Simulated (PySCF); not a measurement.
This PySCF input asks for the NMR shieldings of SMILES CC[CH2][Ga-]([NH3+])([Cl])[Cl], C₃H₁₀Cl₂GaN; the geometry comes from GFN2-xTB.

```python
import basis_set_exchange as bse
import numpy as np
from pyscf import gto, dft
from pyscf.prop import nmr

atoms = """
C    -1.629022    0.671320    0.598460
C    -1.631821   -0.818786    0.286344
C    -0.469623   -1.207045   -0.624646
Ga    1.399236   -0.788219    0.123086
N     1.807879    1.394939   -0.495550
Cl    1.781792   -0.539124    2.192816
Cl    3.065496   -1.529291   -0.969645
H    -0.714247    0.925292    1.138720
H    -2.480822    0.936847    1.220501
H    -1.675339    1.255424   -0.320331
H    -1.562063   -1.375684    1.224895
H    -2.577793   -1.091673   -0.193293
H    -0.564123   -0.702131   -1.593036
H    -0.508368   -2.282909   -0.836347
H     1.140457    2.088350   -0.167629
H     2.717377    1.605851   -0.087952
H     1.893985    1.468868   -1.506303
"""
names = dict.fromkeys(["C", "Ga", "N", "Cl", "H"], "pcSseg-1")
basis = {el: gto.basis.parse(bse.get_basis(n, elements=[el], fmt="nwchem")) for el, n in names.items()}
mol = gto.M(atom=atoms, basis=basis, charge=0, verbose=0)
mf = dft.RKS(mol, xc="PBE0")
mf.grids.level = 2
mf.grids.alignment = dft.numint.BLKSIZE   # the property module wants whole blocks of grid points
mf.conv_tol = 1e-9
mf.kernel()

calc = nmr.RKS(mf)   # GIAO
C = mf.mo_coeff
Co = C[:, mf.mo_occ > 0]
resp = mf.gen_response(singlet=True, hermi=2)
def vind(x):   # induced exchange potential for any number of trial vectors
    d = np.einsum("pi,xij,qj->xpq", C, 2 * x.reshape(-1, C.shape[1], Co.shape[1]), Co, optimize=True)
    return np.einsum("xpq,pi,qj->xij", resp(d - d.transpose(0, 2, 1)), C, Co, optimize=True).ravel()
mo1, _ = nmr.rhf.solve_mo1(calc, with_cphf=vind)
sigma = calc.kernel(mo1)
for i, s in enumerate(sigma):   # ppm
    print("%2d %-2s %9.2f" % (i, mol.atom_pure_symbol(i), np.trace(s) / 3))
```

Task: What are the results?

Result: 
```
 0 C     165.05
 1 C     163.41
 2 C     158.24
 3 Ga   1420.57
 4 N     220.12
 5 Cl    957.32
 6 Cl    944.90
 7 H      30.44
 8 H      30.29
 9 H      31.03
10 H      29.90
11 H      29.84
12 H      30.72
13 H      30.06
14 H      29.79
15 H      29.61
16 H      29.78
```

These numbers come from an equivalent density-fitted implementation of the same equations, which agrees with the script to about 0.01 ppm for H and up to a few tenths of a ppm for heavy atoms, so last digits may differ.

Relativistic effects, spin–orbit coupling among them, are left out; they matter for Ga and for the light atoms bonded to it.

Size and cost of the density-fitted run: 207 basis functions, 80 s wall time on 1 thread of an Arm Neoverse N1, shared host; peak memory 0.87 GiB.
